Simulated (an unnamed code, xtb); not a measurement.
C3H9FSi: 3 structures ranked

3 gas-phase structures of C3H9FSi, from a drawn sample of its isomers (lower ones may exist). Each was relaxed with GFN2-xTB; where two conformers were screened, the lower at r2SCAN-D4/def2-SVP is listed:

A. `C[SiH2][C@@H](C)F`, a singlet
B. `C[Si](C)(C)F`, a singlet
C. `CC[Si@@H](C)F`, a singlet

**Question.** Which do you expect lowest at r2SCAN-D4/def2-SVP, and how would the others follow?

**Answer.** Calculated order at r2SCAN-D4/def2-SVP: B (0.000), C (0.626), A (2.798) eV.

Energies above the lowest of each column, in eV; the last columns are at PBE-D3(BJ)/def2-SVP geometries:

```
structure  GFN2-xTB  HF/STO-3G  r2SCAN-D4/def2-SVP  PBE-D3(BJ)/def2-SVP  CCSD(T)/def2-SVP + ΔMP2/def2-TZVPP
        B     0.201      0.000               0.000                0.000                               0.000
        C     0.000      0.613               0.626                0.570                               0.616
        A     1.774      1.611               2.798                2.647                               3.010
```

CCSD(T)/def2-SVP + ΔMP2/def2-TZVPP puts B lowest; GFN2-xTB picks C. Flexible structures stand in one conformer each, not always the lowest. The ΔMP2 step shifts differences by up to 0.275 eV, which makes them less sure. ΔMP2 is the change of the MP2 energy from the smaller to the larger basis.

Programs: unnamed code, xtb 6.7.1.

Wall-clock times with 14 atoms in the input: unnamed code (15 runs), 0.14 to 7.5 s each. They ran on 2 threads of Intel Xeon 6975P-C (Granite Rapids). The hosts were shared, so the times are rough. The unnamed code was a development build.
